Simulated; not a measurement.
The numbers below are computed, except where a source is named.
Fr2+, configuration [Hg] 6p5. Code: a radial shooting solver on a logarithmic mesh with Libxc functionals. Model: scalar-relativistic Kohn-Sham, PBEsol, spin-unpolarised, spherical densities, finite nucleus; Fermi nuclear charge, rms radius 5.6951 fm; hard spherical wall at 2 bohr.

Normalised radial functions P(r) = r R(r), r in bohr:

```
   r/bohr * 4f, o 5d, + 6d (the largest magnitude, 1.58, reaches the edge; | marks zero, & curves that meet)
 0.001102                             &
 0.001618                             &
 0.002394                             &
 0.003515                             &
 0.005201                             &
 0.007636                             &
   0.0113                             &
  0.01673                             &+
  0.02455                             *&
  0.03634                             * o+
  0.05335                             |*   &
  0.07896                             |   *  &
   0.1159                             |     o+ *
   0.1716                            +o                 *
   0.2519                   +o        |                         *
   0.3727                     o+      |                          *
   0.5472                             |     o  +        *
   0.8099                             |       *      +   o
    1.189                     +       | *              o
     1.76               +             *    o
```

4f: eigenvalue -199.70 eV, 0 radial nodes, <r> = 0.401 bohr, 90 % of the charge inside 0.629 bohr. 5d: eigenvalue -25.346 eV, 2 radial nodes at r = 0.169, 0.473 bohr, <r> = 0.999 bohr, 90 % of the charge inside 1.42 bohr. 6d (empty): eigenvalue 126.46 eV, 3 radial nodes at r = 0.167, 0.447, 1.07 bohr, <r> = 1.21 bohr, 90 % of the charge inside 1.71 bohr.

The calculation behind this needed 0.16 s of wall time on one thread (processor not recorded).
